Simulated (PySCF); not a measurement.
Si2GePH8N

Si2GePH8N is a germylene (divalent Ge1, bonded to 1 N + 1 P), neutral, singlet. The structure, one conformer, was relaxed in the gas phase by PBE0-D3(BJ)/def2-SVP. No frequency run checks that it is a minimum.

SMILES: [SiH3][NH][Ge][PH][SiH3]

Coordinates in Å:
```
Ge1    -0.522    1.632    1.247
N2      0.085   -0.025    1.775
Si3    -0.061   -1.673    1.182
P4     -1.520    0.999   -0.827
Si5     0.510    0.818   -1.799
H6      0.592    0.044    2.658
H7     -1.106   -1.695    0.121
H8     -0.454   -2.575    2.309
H9      1.229   -2.183    0.623
H10    -1.674    2.371   -1.203
H11     0.938   -0.609   -1.705
H12     0.423    1.229   -3.232
H13     1.571    1.653   -1.143
```

Shieldings: GIAO PBE0/pcSseg-1. Shifts are against computed references at the same level: H TMS (σ 31.27 ppm), Si TMS (σ 352.0 ppm). Core levels by delta-SCF with SCAN, pcX-2 on the ionised atom and pcseg-1 elsewhere, spin-free X2C (2p3/2 is the spin-free 2p value less a third of a first-order spin-orbit splitting); from the vacuum level, for chosen atoms.

Problem. Give the shieldings and core levels atom by atom.

Solution. 
| atoms | bonded to | σ (ppm) | δ (ppm) | core level (eV) |
| --- | --- | --- | --- | --- |
| Ge1 | 1 N + 1 P | 505.2 | - | - |
| N2 | 1 Ge + 1 Si + 1 H | 100.4 | - | 1s 404.12 |
| Si3 | 1 N + 3 H | 410.5 | -58.5 | 2p3/2 106.96 |
| P4 | 1 Ge + 1 Si + 1 H | 507.5 | - | 2p3/2 135.30 |
| Si5 | 1 P + 3 H | 456.6 | -104.6 | 2p3/2 106.58 |
| H6 | 1 N | 25.98 | 5.28 | - |
| H7 H8 H9 | 1 Si | 26.28 | 4.99 | - |
| H10 | 1 P | 29.17 | 2.10 | - |
| H11 H12 H13 | 1 Si | 27.37 | 3.89 | - |

Values are those of this one static structure, with the three H of a rotating XH3 group averaged; atoms that internal rotation interchanges would show their mean in an NMR spectrum.

Problem. Which of Si3, Si5 holds its core electrons tightest, and by how much against the loosest?

Solution. Si3 (bonded to 1 N + 3 H), by 0.38 eV over Si5 (bonded to 1 P + 3 H).

Problem. By CAM-B3LYP/def2-SVPD (TDDFT singlets, Tamm-Dancoff triplets, ionisation by delta-SCF), where does absorption start, and what does vertical ionisation take?

Solution. The lowest singlet lies at 3.14 eV (f 0.007), the strongest of the first 6 at 5.32 eV (f 0.217), the lowest triplet at 2.30 eV; vertical ionisation takes 8.15 eV.

Shieldings and excitations lack spin-orbit coupling, which matters at and next to atoms heavier than Zn.

The 3 runs behind this took 3.2 min in all, one thread each of Arm Neoverse V1 on a shared host, launched as `OMP_NUM_THREADS=1 python cluster_run.py task.json out`.
